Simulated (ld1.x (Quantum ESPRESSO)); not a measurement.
Building the ultrasoft potential for francium (revPBE, scalar-relativistic).

```json
{
 "Element": "francium",
 "Generator": "ld1.x (Quantum ESPRESSO) 7.5",
 "Type": "ultrasoft",
 "Functional": "revPBE",
 "Relativity": "scalar-relativistic",
 "Frozen core": "[Xe] 4f14 5d10",
 "Valence charge": "9",
 "Reference configuration": "6s2 6p6 7s1 7p0",
 "Partial waves": "6s (bound): rcut 2.25, rcutus 2.35 bohr; 7s (bound): rcut 2.25, rcutus 2.35 bohr; 6p (bound): rcut 3.55, rcutus 4.30 bohr; 7p (bound, empty): rcut 3.55, rcutus 4.30 bohr; 6d channel at 0.15 Ry: rcut 3.15, rcutus 4.00 bohr",
 "Local potential": "all-electron potential smoothed inside 2.85 bohr (lloc = -1)",
 "Core correction": "a·sin(br)/r model core, default radius (core density twice the valence density)",
 "Augmentation charge": "PSQ, radius 1.75 bohr"
}
```

All-electron outer shells of the reference configuration (revPBE, scalar-relativistic, ld1.x):

```csv
shell,level (eV),outermost node (bohr),outermost maximum (bohr)
5d,-57.61,0.47,0.90
6s,-28.44,0.88,1.58
6p,-12.20,1.01,1.93
7s,-2.10,2.12,4.64
7p,-0.61,2.81,7.18
```

Problem. Is a potential produced?

Solution. No. ld1.x (Quantum ESPRESSO) 7.5 stopped with "chargeps: negative rho": the spherical valence density built from the smooth waves and the augmentation charge turned negative at some radius.

Run time: the run behind this lasted 0.15 s of wall time on one thread (processor not recorded).
